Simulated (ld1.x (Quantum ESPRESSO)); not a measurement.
Transferability test, PAW potential for Co (Z = 27)

ld1.x (Quantum ESPRESSO) 7.5 input, shortened:

```
&input
   title='Co', zed=27., rel=1, dft='PZ', iswitch=3,
   config='[Ar] 3d7 4s2 4p0 4f-2'
 /
 &inputp
   pseudotype=3, lpaw=.true., tm=.true., lloc=-1, rcloc=0.95,
   nlcc=.true., new_core_ps=.true.,
   which_augfun='BESSEL', rmatch_augfun=0.85
 /
8
4S  1  0   2.00   0.00  2.00  2.10  0.0
4S  1  0   0.00   0.95  2.00  2.10  0.0
3P  2  1   6.00   0.00  1.15  1.25  0.0
4P  3  1   0.00   0.00  1.15  1.25  0.0
3D  3  2   7.00   0.00  1.15  1.35  0.0
3D  3  2   0.00   1.00  1.15  1.35  0.0
4F  4  3  -2.00   0.25  1.65  2.15  0.0
4F  4  3  -2.00   0.90  1.65  2.15  0.0
 &test
   configts(1)='3p6 3d7 4s2 4p0'
 /
```

Energies are relative to the spin-unpolarised reference configuration 3p6 3d7 4s2 4p0; without spin polarisation the order of configurations can differ from experiment. Spin-polarised rows fill each open shell by Hund’s rule, majority spin first.

Its overlap operator is not positive definite in a basis up to 400 Ry (lowest eigenvalue p -0.51, f -85.01), so the file is unfit for use: the generalised eigenproblem breaks down once the basis is large enough, and its test numbers describe a broken file.

```
           valence configuration  charge  ΔE all-electron (eV)  error AE − PS (meV)
                 3p6 3d7 4s1 4p0      +1                 9.296                 +2.8
                 3p6 3d7 4s0 4p0      +2                26.380                  +26
                 3p6 3d6 4s0 4p0      +3                62.569                 -7.3
                 3p6 3d5 4s0 4p0      +4               118.220                 -156
                 3p6 3d6 4s2 4p1       0                 9.772                 -9.5
                 3p6 3d6 4s2 4p0      +1                15.460                 -5.4
             3p6 3d7.5 4s1.5 4p0       0                -0.980                 +1.1
3p6 3d7 4s2 4p0 (spin-polarised)       0                -1.983                 -3.1
3p6 3d7 4s1 4p0 (spin-polarised)      +1                 6.717                 +1.0
```

Levels in the configuration 3p6 3d5 4s0 4p0:

| level | all-electron (eV) | pseudo (eV) |
| --- | --- | --- |
| 3p | -125.265 | -125.497 |
| 3d | -66.248 | -66.482 |

Note: ghost state, extra bound levels that the all-electron valence spectrum of the same l lacks: s at -320.3 eV (p, f not tested). A true bound ghost makes a file unfit for plane-wave use.

Timing: the calculation behind this took 2 s on one thread (processor not recorded).
